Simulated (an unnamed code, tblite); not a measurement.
Cost and result up the ladder for Ru(C5H4SiH3)2 (C10H14RuSi2) (27 atoms). Charge 0, multiplicity 1. Geometry: PBE-D4/def2-SVP.

```xyz
27

Ru   -0.057    0.009    0.015
C     0.237    2.122   -0.431
Si    0.892    3.279    0.887
C     1.025    1.318   -1.347
C     0.135    0.484   -2.110
C    -1.212    0.760   -1.680
C    -1.152    1.765   -0.652
H    -0.056    3.293    2.055
H     1.034    4.695    0.387
H     2.247    2.810    1.343
H     2.118    1.341   -1.439
H     0.431   -0.233   -2.887
H    -2.123    0.292   -2.073
H    -2.013    2.190   -0.121
C    -0.183   -2.130    0.416
Si   -0.589   -3.325   -0.966
C     1.134   -1.644    0.782
C     0.989   -0.653    1.816
C    -0.415   -0.514    2.105
C    -1.136   -1.419    1.249
H    -1.938   -2.987   -1.539
H    -0.630   -4.757   -0.492
H     0.456   -3.223   -2.044
H     2.083   -1.975    0.342
H     1.806   -0.105    2.302
H    -0.857    0.158    2.852
H    -2.225   -1.550    1.228
```

The unnamed code on 4 threads of Arm Neoverse V1 on a shared host; xTB runs through tblite. Times are rough, summed over both states, and most runs start from the orbitals of an earlier one. PBE0-D4/def2-SVP serves as the yardstick here, not as an exact answer. The other state is a triplet at its own geometry.

In the def2 sets Ru takes a core potential; there is no spin–orbit coupling. The xTB rows come from tblite.

Run but left out: HF/STO-3G, MP2/def2-SVP (triplet: ⟨S²⟩ 2.21 to 2.34, where a pure state has 2.00).

xTB has no spin-polarisation term.

```
           level  functions  wall time  triplet − singlet (eV)  difference from PBE0-D4/def2-SVP (eV)
        GFN1-xTB         95          –                    1.86                                  -0.70
        GFN2-xTB         81          –                    1.46                                  -1.10
 PBE-D4/def2-SVP        277       26 s                    2.69                                   0.14
PBE0-D4/def2-SVP        277       50 s                    2.55                                   0.00
```

Wall-clock times with 27 atoms in the input: PBE-D4/def2-SVP single point in the unnamed code (2 runs), 8 to 18 s each on 4 threads; PBE0-D4/def2-SVP single point in the unnamed code (2 runs), 16 to 35 s each on 4 threads. They ran on Arm Neoverse V1. The times give a sense of scale, and aren't a controlled comparison. The machines were shared with other jobs. The unnamed code was a development build.
